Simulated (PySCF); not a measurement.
PBE against CAM-B3LYP for molecules with a metal or metalloid centre: HOMO–LUMO gap of the Kohn–Sham levels.

Values in eV, from PySCF. Where two bases are given, the first is that of PBE. CAM-B3LYP is a level with its own limits.

```tsv
system	basis	PBE	CAM-B3LYP	PBE − CAM-B3LYP
In(H)(Br)(NH2) singlet	def2-TZVP	4.12	8.40	-4.28
Al(All)(F)(Me) singlet	def2-TZVP	4.42	8.70	-4.28
In(F)(Cl)(Br) singlet	def2-TZVP	3.78	8.23	-4.45
Se(tBu)(SMe) singlet	def2-SVP	3.93	8.46	-4.54
Cl[SiH2]c1ccc([Si](Cl)(Cl)Cl)cc1 singlet	def2-SVP	4.52	8.66	-4.14
Si(H)(OMe)2(SeH) singlet	def2-TZVP	5.18	9.52	-4.34
Mg(Et)(OSiH3) singlet	def2-TZVP	4.07	7.98	-3.92
F[SiH](F)[O][GeH3] singlet	def2-TZVP	6.75	11.59	-4.84
B(CCH)(H)(Me) singlet	def2-TZVP	3.83	8.48	-4.65
Te(SiMe3)(GeH3) singlet	def2-SVP	3.91	7.94	-4.03
Zn(Me)(OSiH3) singlet	def2-TZVP	5.29	9.80	-4.51
CB(C)C#C[Si](F)(F)F singlet	def2-TZVP	3.97	8.60	-4.63
Si(Me)(OH)2(OiPr) singlet	def2-SVP	6.71	11.49	-4.78
C[SiH2]C#C[SiH2]Cl singlet	def2-TZVP	5.04	9.54	-4.50
Ge(Cl)2(Br)(Vi) singlet	def2-TZVP	5.01	9.61	-4.61
Bi(H)2(NMe2) singlet	def2-TZVP	3.20	7.46	-4.26
CB(C)[NH][GeH3] singlet	def2-TZVP	6.28	10.56	-4.28
F[SiH2]S[SiH2]F singlet	def2-TZVP	5.79	10.20	-4.42
Si(Cl)(Br)2(NH2) singlet	def2-TZVP	5.16	9.92	-4.76
Al2(mu-Cl)2(F)4 singlet	def2-TZVP	7.35	12.18	-4.83
Al(F)(Me)(Ph) singlet	def2-SVP	4.53	8.52	-3.99
Si(H)(Vi)(OMe)(NH2) singlet	def2-TZVP	4.57	9.59	-5.02
Sn(H)2(Me)2 singlet	def2-TZVP	6.67	10.57	-3.89
Be(Me)(OMe) singlet	def2-TZVP	6.20	10.31	-4.10
```

The mean difference from CAM-B3LYP is -4.42 eV (median -4.43) and the mean absolute one 4.42 eV (median 4.43); PBE lies above in 0 and below in 24 of 24 cases. It is closest for Sn(H)2(Me)2 singlet (-3.89), Mg(Et)(OSiH3) singlet (-3.92), Al(F)(Me)(Ph) singlet (-3.99) and furthest off for Si(H)(Vi)(OMe)(NH2) singlet (-5.02), F[SiH](F)[O][GeH3] singlet (-4.84), Al2(mu-Cl)2(F)4 singlet (-4.83).
